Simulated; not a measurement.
Values are calculated unless marked as measured or tabulated.
All-electron atom: the californium ion Cf4+ in [Rn] 5f8. Level of theory: scalar-relativistic Kohn-Sham, r2SCAN, spin-polarised, spherical densities, finite nucleus; open shells are filled with parallel spins first (spin-orbit coupling, left out, can overturn this in heavy ions); meta-GGA in the generalised Kohn-Sham scheme; Fermi nuclear charge, rms radius 5.84 fm (estimated from 0.836 A^(1/3) + 0.57 fm) (a radial shooting solver on a logarithmic mesh with Libxc functionals).

Normalised radial functions P(r) = r R(r), r in bohr:

| r | 6p up | 6p down | 5f down |
|---|---|---|---|
| 0.001895 | 0.0083 | 0.0080 | 0.0000 |
| 0.002527 | 0.0129 | 0.0125 | 0.0000 |
| 0.003398 | 0.0203 | 0.0196 | 0.0000 |
| 0.004532 | 0.0311 | 0.0300 | 0.0000 |
| 0.006093 | 0.0475 | 0.0459 | 0.0000 |
| 0.008126 | 0.0700 | 0.0676 | 0.0001 |
| 0.01084 | 0.0997 | 0.0963 | 0.0003 |
| 0.01457 | 0.1359 | 0.1313 | 0.0008 |
| 0.01944 | 0.1698 | 0.1640 | 0.0022 |
| 0.02613 | 0.1876 | 0.1811 | 0.0059 |
| 0.03485 | 0.1642 | 0.1586 | 0.0148 |
| 0.04648 | 0.0776 | 0.0749 | 0.0354 |
| 0.0625 | -0.0748 | -0.0722 | 0.0804 |
| 0.08336 | -0.2210 | -0.2134 | 0.1625 |
| 0.1121 | -0.2385 | -0.2303 | 0.2944 |
| 0.1495 | -0.0370 | -0.0356 | 0.4456 |
| 0.1994 | 0.2639 | 0.2550 | 0.5417 |
| 0.268 | 0.3324 | 0.3209 | 0.4576 |
| 0.3575 | -0.0230 | -0.0226 | 0.1182 |
| 0.4806 | -0.4710 | -0.4548 | -0.4137 |
| 0.6411 | -0.4079 | -0.3918 | -0.8669 |
| 0.8619 | 0.2341 | 0.2266 | -1.0332 |
| 1.15 | 0.8387 | 0.8172 | -0.8969 |
| 1.533 | 0.9437 | 0.9382 | -0.6179 |
| 2.061 | 0.6116 | 0.6308 | -0.3319 |
| 2.749 | 0.2434 | 0.2624 | -0.1357 |
| 3.696 | 0.0521 | 0.0593 | -0.0364 |
| 4.93 | 0.0056 | 0.0068 | -0.0059 |

6p up: eigenvalue -67.360 eV, 4 radial nodes at r = 0.0546, 0.155, 0.353, 0.785 bohr, <r> = 1.54 bohr, 90 % of the charge inside 2.19 bohr. 6p down: eigenvalue -64.727 eV, 4 radial nodes at r = 0.0546, 0.155, 0.353, 0.785 bohr, <r> = 1.57 bohr, 90 % of the charge inside 2.23 bohr. 5f down: eigenvalue -45.738 eV, 1 radial node at r = 0.384 bohr, <r> = 1.09 bohr, 90 % of the charge inside 1.72 bohr.

Run time: the calculation behind this took 0.31 s on one thread (processor not recorded).
